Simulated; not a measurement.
```yaml
crystal:
  periodic: [false, false, false]
  atoms:
    - {symbol: Sn, position_ang: [-2.171866, 0.592998, 0.329637]}
    - {symbol: Sn, position_ang: [-0.039339, -0.624282, -1.670847]}
    - {symbol: Sn, position_ang: [-0.465583, -1.648741, 1.493780]}
    - {symbol: Sn, position_ang: [0.374155, 2.241853, 0.012951]}
    - {symbol: Cl, position_ang: [0.103792, -3.161859, -0.536001]}
    - {symbol: Cl, position_ang: [-0.719806, 1.107838, 2.495142]}
    - {symbol: Cl, position_ang: [1.179544, 1.760542, -2.409131]}
    - {symbol: Cl, position_ang: [1.739113, -0.268350, 0.284460]}
basis:
  gaussian: {orbitals: def2-TZVPD}
total_charge: -1
magnetization: {spin_polarized: true, initial_magnetization: 1}
hamiltonian: {xc: pbe0, dispersion: d4}
scf: {omitted_lower_state_checks: [starts]}
output: {orbitals: {seedname: orbitals}}
```

```sh
$ dft run in.yaml --threads 4 --pin off --events-out ev --progress --plain --max-ram 4787MiB
```

(1) Does this run fit into the memory that it is given?

Results:

(1) No. It has 408 basis functions, and the program plans for 8 GiB where 5 GiB are given.

The PBE0-D4/def2-TZVPD single point behind this (8 atoms in its input) lasted 17 s of wall time on 4 threads of Arm Neoverse N1. The host was shared, and the program was a development build.
